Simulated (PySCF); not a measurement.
CH$_{4}$GeOS (SMILES C[O][Ge][SH]), singlet, at a GFN2-xTB geometry; PBE0/6-31G, IEF-PCM(water) (PySCF).

Input for PySCF:
```python
from pyscf import gto, scf, dft, solvent

mol = gto.Mole()
mol.atom = '''
    Ge    0.294957   -0.132245    0.626848
    O    -1.078532   -0.601099   -0.394416
    C    -2.159276   -1.493590   -0.296201
    H    -3.090850   -0.928504   -0.375139
    H    -2.106344   -2.201836   -1.126236
    H    -2.158701   -2.048946    0.645879
    S     1.086094    1.343194   -0.884028
    H     2.123663    1.690339   -0.126645
'''
mol.basis = '6-31g'
mol.charge = 0
mol.spin = 0
mol.verbose = 4
mol.build()

mf = dft.RKS(mol)
mf.xc = 'pbe0'
mf = mf.PCM()
mf.with_solvent.method = 'IEF-PCM'
mf.with_solvent.eps = 78.3553
mf.with_solvent.vdw_scale = 1.4
mf.kernel()
```

It wrote (shortened):

```
PySCF version 2.14.0

[INPUT] verbose = 4
[INPUT] num. atoms = 8
[INPUT] num. electrons = 66
[INPUT] charge = 0
[INPUT] spin (= nelec alpha-beta = 2S) = 0
[INPUT] symmetry False subgroup None
[INPUT] Mole.unit = angstrom
[INPUT] Symbol           X                Y                Z      unit          X                Y                Z       unit  Magmom
[INPUT]  1 Ge     0.294957000000  -0.132245000000   0.626848000000 AA    0.557387948523  -0.249906831343   1.184571041731 Bohr   0.0
[INPUT]  2 O     -1.078532000000  -0.601099000000  -0.394416000000 AA   -2.038130096579  -1.135912483750  -0.745338219146 Bohr   0.0
[INPUT]  3 C     -2.159276000000  -1.493590000000  -0.296201000000 AA   -4.080440267346  -2.822476042389  -0.559738767822 Bohr   0.0
[INPUT]  4 H     -3.090850000000  -0.928504000000  -0.375139000000 AA   -5.840859992112  -1.754618265563  -0.708909968643 Bohr   0.0
[INPUT]  5 H     -2.106344000000  -2.201836000000  -1.126236000000 AA   -3.980413284121  -4.160867011208  -2.128277591626 Bohr   0.0
[INPUT]  6 H     -2.158701000000  -2.048946000000   0.645879000000 AA   -4.079353674825  -3.871946784023   1.220534419608 Bohr   0.0
[INPUT]  7 S      1.086094000000   1.343194000000  -0.884028000000 AA    2.052420205533   2.538268792159  -1.670570806447 Bohr   0.0
[INPUT]  8 H      2.123663000000   1.690339000000  -0.126645000000 AA    4.013141450872   3.194277767671  -0.239324365046 Bohr   0.0

nuclear repulsion = 334.025494596148
number of shells = 36
number of NR pGTOs = 196
number of NR cGTOs = 66
basis = 6-31g
ecp = {}

******** <class 'pyscf.solvent._attach_solvent.PCMRKS'> ********
method = PCMRKS
initial guess = minao
damping factor = 0
level_shift factor = 0
DIIS = <class 'pyscf.scf.diis.CDIIS'>
diis_start_cycle = 1
diis_space = 8
diis_damp = 0
SCF conv_tol = 1e-09
SCF conv_tol_grad = None
SCF max_cycles = 50
direct_scf = True
direct_scf_tol = 1e-13
XC library pyscf.dft.libxc version 7.1.2
    S. Lehtola, C. Steigemann, M. J. T. Oliveira, and M. A. L. Marques,  SoftwareX 7, 1–5 (2018)
XC functionals = pbe0
    C. Adamo and V. Barone,  J. Chem. Phys. 110, 6158 (1999)
    M. Ernzerhof and G. E. Scuseria,  J. Chem. Phys. 110, 5029 (1999)
radial grids:
    Treutler-Ahlrichs [JCP 102, 346 (1995); DOI:10.1063/1.469408] (M4) radial grids

becke partition: Becke, JCP 88, 2547 (1988); DOI:10.1063/1.454033
pruning grids: <function nwchem_prune>
grids dens level: 3
symmetrized grids: False
atomic radii adjust function: <function treutler_atomic_radii_adjust>
small_rho_cutoff = 0
******** <class 'pyscf.solvent.pcm.PCM'> (In testing) ********

WARN: PCM is an experimental feature. It is still in testing.
Features and APIs may be changed in the future.

lebedev_order = 29 (302 grids per sphere)
eps = 78.3553
frozen = False
Set gradient conv threshold to 3.16228e-05
Initial guess from minao.
tot grids = 106952
PCM E_diel = -0.000200203257175722
Solvent Energy = -0.000200203257175722
init E= -2589.61078717811
  HOMO = -0.259918907774793  LUMO = -0.0923353993305835  gap/eV = 4.56018
PCM E_diel = -0.0191371945025908
Solvent Energy = -0.0191371945025908
cycle= 1 E= -2589.89239943146  delta_E= -0.282  |g|= 0.687  |ddm|=  2.7
  HOMO = -0.145232413009959  LUMO = -0.0386269412938707  gap/eV = 2.90088
PCM E_diel = -0.0258127682636992
Solvent Energy = -0.0258127682636992
cycle= 2 E= -2589.34889031311  delta_E= 0.544  |g|= 1.68  |ddm|= 2.22
  HOMO = -0.246031421194678  LUMO = -0.0737305424609098  gap/eV = 4.68855
PCM E_diel = -0.0058544368282259
Solvent Energy = -0.0058544368282259
cycle= 3 E= -2589.99601168222  delta_E= -0.647  |g|= 0.163  |ddm|= 1.67
  HOMO = -0.254506515839599  LUMO = -0.0714683018342548  gap/eV = 4.98072
PCM E_diel = -0.00878159143888123
Solvent Energy = -0.00878159143888123
cycle= 4 E= -2590.00278506093  delta_E= -0.00677  |g|= 0.074  |ddm|= 0.345
  HOMO = -0.254195347333346  LUMO = -0.0730550502797009  gap/eV = 4.92908
PCM E_diel = -0.00731173367719869
Solvent Energy = -0.00731173367719869
cycle= 5 E= -2590.00484019276  delta_E= -0.00206  |g|= 0.0123  |ddm|= 0.131
  HOMO = -0.253424882369916  LUMO = -0.0719483421181155  gap/eV = 4.93823
PCM E_diel = -0.00736383339118989
Solvent Energy = -0.00736383339118989
cycle= 6 E= -2590.00485808888  delta_E= -1.79e-05  |g|= 0.0025  |ddm|= 0.012
  HOMO = -0.253353093886615  LUMO = -0.071800581398286  gap/eV = 4.94030
PCM E_diel = -0.00737451316018504
Solvent Energy = -0.00737451316018504
cycle= 7 E= -2590.00485915322  delta_E= -1.06e-06  |g|= 0.00028  |ddm|= 0.00247
  HOMO = -0.253415307114668  LUMO = -0.0718655176366454  gap/eV = 4.94022
PCM E_diel = -0.00737315125602732
Solvent Energy = -0.00737315125602732
cycle= 8 E= -2590.00485918171  delta_E= -2.85e-08  |g|= 0.000132  |ddm|= 0.000671
  HOMO = -0.253413617215418  LUMO = -0.071865566238265  gap/eV = 4.94017
PCM E_diel = -0.00737258100627931
Solvent Energy = -0.00737258100627931
cycle= 9 E= -2590.00485918634  delta_E= -4.62e-09  |g|= 3.51e-05  |ddm|= 0.000148
  HOMO = -0.253409618526071  LUMO = -0.0718610371917547  gap/eV = 4.94019
PCM E_diel = -0.00737264384700266
Solvent Energy = -0.00737264384700266
cycle= 10 E= -2590.00485918667  delta_E= -3.37e-10  |g|= 8.43e-06  |ddm|= 5.39e-05
  HOMO = -0.253409774716607  LUMO = -0.0718618220860399  gap/eV = 4.94017
PCM E_diel = -0.0073725799655219
Solvent Energy = -0.0073725799655219
Extra cycle  E= -2590.00485918664  delta_E= 2.82e-11  |g|= 1.55e-05  |ddm|= 2.5e-05
converged SCF energy = -2590.00485918664
```
